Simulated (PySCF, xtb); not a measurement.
Isomers of C2H8B2. Gas-phase values, no solvent. One relaxed conformer stands for each flexible species; it need not be the lowest. Strings in code marks are SMILES.

Quantity: electronic energy of isomers of C2H8B2 relative to `BCBC`, in kJ/mol.

Level 1: PBE-D3(BJ)/def2-TZVP // B3LYP-D3(BJ)/def2-TZVP (PySCF)
Level 2: ωB97X-D3(BJ)/def2-TZVP // B3LYP-D3(BJ)/def2-TZVP (PySCF)
Level 3: GFN2-xTB (xtb)

```csv
species,level 1,level 2,level 3
`CBBC` (C–B–B–C torsion 90°),24.24,29.91,48.4
`BCCB`,85.6,78.4,18.48
`BC(B)C`,63.6,59.6,4.56
`BB(C)C`,27.57,30.80,48.0
`BBCC`,79.9,81.7,44.8
```
